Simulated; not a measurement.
## Abstraction of H: C2H8GaN + Si(SiH2)F3 → C2H7GaN + Si(SiH3)F3

Species: C2H8GaN `C[CH2][GaH][NH2]`, singlet; Si(SiH2)F3, doublet; C2H7GaN `C[CH2][Ga][NH2]`, doublet; Si(SiH3)F3, singlet. A radical takes H: the energy is the difference in strength between the Ga–H bond broken and the Si–H bond made.

Shapes, held fixed at every level: PBE0-D4/def2-TZVP. Flexible molecules stand in one conformer, not always the lowest. Programs: an electronic-structure code. Electronic energies: no zero-point or thermal term.

Task: Estimate ΔE of this reaction.

Result: The highest level, CCSD(T)/def2-TZVPP, gives ΔE = -28.4 kJ/mol; the levels span -35.7 to -27.7. The column of differences is taken from that level and isn't an error. No measured value is set beside it here. Open shells run unrestricted. Relativity is left out for Ga. Outer-core shells of Ga are correlated, in sets that cover them unevenly. Core time is wall time times threads, on shared x86 and Arm servers, and rough.

```csv
level,kind,ΔE (kJ/mol),less CCSD(T)/def2-TZVPP,core time (sum over the molecules)
HF/def2-TZVPP,Hartree–Fock,-34.0,-5.6,–
r2SCAN-D4/def2-TZVPP,meta-GGA,-27.9,+0.5,86 s
B3LYP-D4/def2-TZVPP,global hybrid,-35.4,-7.0,79 s
wB97M-V/def2-TZVPP,range-separated hybrid,-35.7,-7.3,3.1 min
wB97X-V/def2-TZVPP,range-separated hybrid,-30.8,-2.4,2.3 min
B2PLYP/def2-TZVPP,double hybrid,-34.4,-6.0,97 s
CCSD/def2-TZVPP,coupled cluster or CI,-27.7,+0.7,–
CCSD(T)/def2-TZVPP,coupled cluster or CI,-28.4,0.0,35 min
```

Run times: 27 timed runs behind this (inputs of 7 to 12 atoms) needed 4.1 s to 3.2 min of wall time each (median 9.5 s), on 2 to 4 threads of AMD EPYC 7R13 or Arm Neoverse V1 (where recorded), plus one NVIDIA H100 GPU for one of the runs. Some hosts and some GPUs were shared with other jobs. The program was a development build.
